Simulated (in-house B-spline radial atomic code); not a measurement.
A radial electron density 4πr²n(r) was computed for an atom or ion in its tabulated ground configuration with an all-electron radial atomic-structure program (B-spline basis); method: Dirac-Kohn-Sham AM05, spherical fractional occupations. Columns: r (bohr), 4πr²n(r) (electrons per bohr), bar.

```
0.000253     4.02 #
0.000304    5.287 #
0.000365    6.902 ##
0.000438    8.955 ##
0.000526    11.57 ###
0.000631    14.84 ####
0.000758    18.98 #####
 0.00091     24.1 ######
 0.00109     30.3 #######
 0.00131    37.97 #########
 0.00158    47.35 ###########
 0.00189    57.88 ##############
 0.00227    70.19 #################
 0.00273    83.97 ####################
 0.00328    98.62 ########################
 0.00394    113.4 ###########################
 0.00473    127.3 ##############################
 0.00567    138.8 #################################
 0.00681    146.7 ###################################
 0.00818    149.8 ####################################
 0.00983    147.7 ###################################
  0.0118    141.6 ##################################
  0.0142    134.3 ################################
   0.017    130.5 ###############################
  0.0204      134 ################################
  0.0245    146.5 ###################################
  0.0295    165.1 ########################################
  0.0354    180.5 ###########################################
  0.0425    183.8 ############################################
   0.051    172.4 #########################################
  0.0613    155.3 #####################################
  0.0736    149.2 ####################################
  0.0883      161 #######################################
   0.106    176.4 ##########################################
   0.127    171.3 #########################################
   0.153    139.8 #################################
   0.184    109.2 ##########################
   0.221    104.8 #########################
   0.265    115.1 ############################
   0.318    108.6 ##########################
   0.382     75.7 ##################
   0.459    36.89 #########
   0.551    12.17 ###
   0.661    2.603 #
   0.794   0.3332 
   0.954  0.02363 
    1.15 0.0007865
```

Q: Which atom or ion is it?
A. Np39+
B. Am39+
C. Pu39+
D. Cf40+

A: B. The area under the curve, ∫4πr²n dr = ∫r·4πr²n d(ln r) on this logarithmic grid, is 56 electrons, which only this option has. The configuration is [Kr] 4d10 4f10.

The calculation behind this took 2.4 s on one thread (processor not recorded).
